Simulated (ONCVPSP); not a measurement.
Pseudopotential generation for arsenic: ONCV, LDA (Perdew-Wang 92), scalar-relativistic.

- Element: As (Z = 33)
- Generator: ONCVPSP 4.0.1
- Type: optimised norm-conserving Vanderbilt (ONCV)
- Functional: LDA (Perdew-Wang 92)
- Relativity: scalar-relativistic
- Frozen core: [Ar] 3d10
- Valence charge: 5
- Reference configuration: 4s2 4p2.5 (charge +0.5)
- Partial waves: 4s: rc 1.20 bohr, ncon 4, nbas 7, qcut 6.4 1/bohr, 2 projectors, debl 3.6 Ha; 4p: rc 2.00 bohr, ncon 3, nbas 6, qcut 5 1/bohr, 2 projectors, debl 0.7 Ha
- Local potential: polynomial inside 1.15 bohr (lpopt 3, dvloc0 0 Ha)
- Core correction: Teter function, fcfact 1.75, rcfact 1.6

(1) Is a potential produced?

## Answers

(1) No. ONCVPSP 4.0.1 stopped with "optimize: ERROR ps0norm > uunorm, code will stop": the continuity conditions at rc already need more norm inside rc than the all-electron wave has, so norm conservation cannot be met. It happened in the s channel.

Cost: the ONCVPSP run behind this lasted 0.24 s of wall time on one thread (processor not recorded).
